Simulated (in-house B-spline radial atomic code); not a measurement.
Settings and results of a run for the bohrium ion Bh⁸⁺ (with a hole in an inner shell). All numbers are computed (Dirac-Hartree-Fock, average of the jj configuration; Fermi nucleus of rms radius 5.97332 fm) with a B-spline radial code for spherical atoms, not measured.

In the input, a minus or plus after the letter marks the j = l - 1/2 or j = l + 1/2 subshell.

Command:
```bash
python run_scf.py task.json out
```
Settings (nuclear radius in fm, mass in u):
```
Z                107
configuration    1s2 2s2 2p6 3s2 3p6 3d10 4s2 4p-2 4p+3 4d10 4f14 5s2 5p6 5d10 5f14 6s2 6p6
hamiltonian      dirac
method           hf
spin_polarised   False
nucleus          fermi
rms_radius       5.97332
atomic_mass      270.13337
speed_of_light   137.035999084
```

Output (hartree, bohr):
```
 radial grid: 67 intervals, B-splines of order 8, outer radius 22.069 bohr

 iter        energy (Eh)    residual
    1      -41641.514043    3.32e+00
    2      -41675.994250    9.91e-01
    3      -41691.402073    2.71e-01
    4      -41692.282203    9.04e-02
    5      -41692.358188    2.46e-02
    6      -41692.366695    1.18e-02
    7      -41692.368360    4.44e-04
    8      -41692.368367    1.92e-04
    9      -41692.368367    4.43e-06
   10      -41692.368367    4.51e-07

 total energy                    -41692.36837
 kinetic                           56693.3775
 electron-nucleus                -112424.7501
 electron-electron                 14039.0042

 first-order corrections (not in the total)
   Gaunt                            73.8799
   retardation                      -7.5695
   frequency dependence             -2.0471
   self-energy                      68.2090
   Uehling                         -22.2119
   Wichmann-Kroll                    1.3636
   recoil                            0.0433

 orbital      occ     eigenvalue          <r>       <r^2>       <1/r>     <1/r^2>       r_max    small
 1s1/2      2.000     -6262.2327    0.0106968 0.000165148     166.114     86970.7    0.005948  1.83e-01
 2s1/2      2.000     -1257.1929    0.0439252  0.00236473     43.7547       16222     0.03777  4.47e-02
 2p1/2      2.000     -1219.4037     0.034598  0.00155889     43.9873     5660.53     0.02544  4.51e-02
 2p3/2      4.000      -910.6781    0.0470706  0.00270688     27.2063     1023.93     0.03653  3.52e-02
 3s1/2      2.000      -339.8785      0.11563   0.0154889     15.5203     3938.63       0.108  1.56e-02
 3p1/2      2.000      -322.2650      0.10749   0.0136541     15.4837     1452.26     0.09882  1.57e-02
 3p3/2      4.000      -247.7542     0.129745   0.0196356     11.0237     268.016      0.1204  1.28e-02
 3d3/2      4.000      -220.8264     0.110925   0.0144586     10.9136     151.471     0.09145  1.26e-02
 3d5/2      6.000      -207.4449     0.117109   0.0159879      10.184     127.633     0.09687  1.20e-02
 4s1/2      2.000       -99.6271     0.248112   0.0696949     6.63553     1131.54       0.239  6.01e-03
 4p1/2      2.000       -91.3833     0.244279   0.0681384     6.53748      415.61      0.2338  5.92e-03
 4p3/2      3.000       -70.3033     0.285249   0.0926331     5.04083     79.4376      0.2733  4.84e-03
 4d3/2      4.000       -57.1997     0.276339   0.0879796     4.87824     43.7779      0.2592  4.62e-03
 4d5/2      6.000       -53.4766     0.287471    0.094988     4.61881     37.0599      0.2697  4.38e-03
 4f5/2      6.000       -36.4606     0.267269   0.0824676     4.39012     23.0961      0.2222  4.01e-03
 4f7/2      8.000       -35.3929     0.272408   0.0855202     4.29443     21.9789      0.2266  3.92e-03
 5s1/2      2.000       -28.4655     0.497598    0.276943     3.02454     322.404      0.4797  2.16e-03
 5p1/2      2.000       -24.7540      0.50844    0.290495     2.91887      114.92      0.4861  2.06e-03
 5p3/2      4.000       -18.9019     0.586983    0.387279     2.37353     22.8508      0.5607  1.68e-03
 5d3/2      4.000       -13.4105       0.6288    0.448222     2.14759     11.3012      0.5833  1.42e-03
 5d5/2      6.000       -12.5273     0.654246    0.484893     2.04228     9.54172      0.6058  1.32e-03
 5f5/2      6.000        -6.0227     0.776635    0.700428     1.66599       4.629      0.6644  9.23e-04
 5f7/2      8.000        -5.8508     0.794355    0.732756     1.62424     4.35673      0.6777  8.86e-04
 6s1/2      2.000        -8.1190      1.03217     1.18555     1.33932     76.9686      0.9698  6.21e-04
 6p1/2      2.000        -6.7173      1.09663     1.34162     1.24939     25.7804       1.021  5.56e-04
 6p3/2      4.000        -5.4379      1.28565     1.83766     1.01843     4.88826       1.196  4.12e-04
```

Time taken, with all properties: 1.5 s on 1 thread of Arm Neoverse V1 (shared host).

For the Dirac Hamiltonian the kinetic term is c α·p + (β - 1)c².
